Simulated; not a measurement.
`[SiH3]C1(Cl)O[SiH2]1` → `Cl[SiH]1CO[SiH2]1`  (isomerisation)

Isolated molecules relaxed with PBE0-D4/def2-TZVP; ΔE leaves out vibrations. CCSD(T)/CBS adds triple-zeta CCSD(T) − MP2 to the extrapolated MP2 energy (def2 sets, frozen cores). Functionals use def2-TZVPP.

`[SiH3]C1(Cl)O[SiH2]1`:

```xyz
10

Si   -1.520    0.044   -0.490
C     0.065    0.281    0.489
Cl   -0.077    1.629    1.647
O     0.609   -0.920    1.091
Si    1.737   -0.276    0.039
H    -1.291   -1.056   -1.463
H    -1.826    1.303   -1.210
H    -2.631   -0.310    0.429
H     2.915    0.374    0.643
H     2.018   -1.069   -1.176
```

`Cl[SiH]1CO[SiH2]1`:

Cartesian coordinates in Å:
```
Cl 2.217 1.765 0.501
Si 0.755 0.353 0.821
C -0.970 0.786 0.107
O -1.196 -0.384 -0.710
Si 0.235 -1.250 -0.778
H 0.776 0.030 2.271
H -0.971 1.689 -0.511
H -1.773 0.873 0.845
H 0.025 -2.683 -0.439
H 0.901 -1.179 -2.107
```

```json
{"level": "r2SCAN-D4", "ΔE (kJ/mol)": "-213.1"}
{"level": "HF/def2-TZVPP", "ΔE (kJ/mol)": "-236.1"}
```

(1) What does CCSD(T)/CBS give? (Estimate.)

Largest T1 diagnostic among the species: 0.015.

Results:

(1) The calculation gave: -214.9 kJ/mol. The listed levels differ from it by 1.8, -21.2 kJ/mol.

From PBE to PBE0 (25 % exact exchange), in def2-TZVPP and without D4, ΔE moves by −14.3 kJ/mol. In def2-TZVPP, CCSD(T) changes the Hartree–Fock value by +22.9 kJ/mol (the triples alone add +6.0 kJ/mol) and MP2 changes it by +24.6 kJ/mol.

CCSD(T)/CBS has its own doubt, a few kJ/mol and more with outer-core shells, so smaller differences from it don't rank the levels.

Wall times of runs on species here (10 atoms): PBE0-D4/def2-TZVPP single point (2 runs), 1.6 to 4.2 s each; r2SCAN-D4/def2-TZVPP single point (2 runs), 2 to 6.5 s each; PBE0-D4/def2-TZVP relaxation (2 runs), 14 to 46 s each; PBE0-D4/def2-TZVP vibrational analysis, 58 s; CCSD(T)/def2-TZVPP single point (2 runs), 42 s to 2.6 min each. They ran on 4 threads of AMD EPYC 9R45 or Arm Neoverse V1. The hosts were shared, so the times are rough. The program was a development build.
